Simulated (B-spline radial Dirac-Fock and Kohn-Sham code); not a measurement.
## Subshell cross sections of At⁵⁺, photon energy 3110 eV

System: astatine as At⁵⁺, 1s2 2s2 2p6 3s2 3p6 3d10 4s2 4p6 4d10 4f14 5s2 5p6 5d10 6s2.

Method: the independent-particle Dirac-Slater model, thresholds from Dirac-Fock. Computed with a radial finite-basis atomic code. The asymmetry parameter β is from the dipole term alone. Kinetic energies are from the vacuum level.

The last column is dσ/dΩ = σ/(4π) · [1 − (β/2) P₂(cos θ)] at θ = 90° from the beam of unpolarised light.

```tsv
subshell	electrons	binding (eV)	kinetic (eV)	σ (kb)	β	dσ/dΩ (kb/sr)
3d3/2	4	2969.2	140.8	215	0.37	18.7
3d5/2	6	2848.2	261.8	303	0.60	27.7
4s	2	1111.3	1998.7	10.2	1.84	1.19
4p1/2	2	971.1	2138.9	12.7	1.63	1.42
4p3/2	4	823.8	2286.2	30.0	1.62	3.35
4d3/2	4	596.9	2513.1	33.5	1.34	3.57
4d5/2	6	569.4	2540.6	46.7	1.35	4.97
4f5/2	6	271.3	2838.7	16.7	1.06	1.68
4f7/2	8	265.0	2845.0	20.8	1.04	2.09
5s	2	263.7	2846.3	2.58	1.86	0.301
5p1/2	2	211.5	2898.5	2.87	1.71	0.326
5p3/2	4	181.7	2928.3	6.28	1.69	0.711
5d3/2	4	104.5	3005.5	5.00	1.41	0.538
5d5/2	6	100.5	3009.5	6.85	1.40	0.735
6s	2	71.84	3038.2	0.514	1.86	0.0599
```

Branching ratios of the spin-orbit partners (statistical value in brackets): 3d 1.41 (1.50), 4p 2.36 (2.00), 4d 1.39 (1.50), 4f 1.25 (1.33), 5p 2.19 (2.00), 5d 1.37 (1.50).

Run: 6.2 s of CPU time on 1 thread of Intel(R) Xeon(R) Platinum 8375C CPU @ 2.90GHz (shared host), peak memory 0.43 GiB.
